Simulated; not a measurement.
H$_{5}$NO$_{2}$SSi, SMILES `N[Si](O)(O)S`. The species carries charge 0 and has multiplicity 1.

```xyz
10

N     0.270    1.329    0.579
Si   -0.187   -0.130   -0.159
O     0.990   -0.341   -1.281
O    -1.707   -0.046   -0.757
S    -0.388   -1.858    1.080
H    -0.211    1.675    1.392
H     1.233    1.619    0.553
H     1.037   -1.213   -1.676
H    -1.919    0.755   -1.240
H     0.883   -1.788    1.510
```

Task: What are the harmonic wavenumbers in cm⁻¹ at PBE0-D4/def2-TZVP (finite differences of forces, unscaled)? (An estimate is asked.)

Result: the program gave: 130, 150, 207, 265, 287, 309, 319, 351, 376, 402, 517, 745, 794, 803, 852, 889, 952, 983, 1576, 2714, 3620, 3718, 3911, 3926.

Task: Is this a minimum?

Result: Yes, all 24 modes are real.

Task: Give the ideal-gas thermochemistry at 298.15 K and 1 bar (rigid rotor, harmonic oscillator; point group C1, symmetry number 1).

Result: Zero-point energy 172.2 kJ/mol; H(298) − E = 196.0 kJ/mol; entropy 358.5 J/(mol·K), of which translation 167.6, rotation 113.6, vibration 77.4; G(298) − E = 89.1 kJ/mol.

Task: Rotational constants (cm⁻¹)?

Result: 0.1297, 0.0784, 0.07559.

Wall-clock times of runs on this molecule (10 atoms): PBE0-D4/def2-TZVP relaxation, 54 s; PBE0-D4/def2-TZVP vibrational analysis, 2.6 min. They ran on 4 threads of Arm Neoverse V1. The hosts were shared, and the program was a development build.
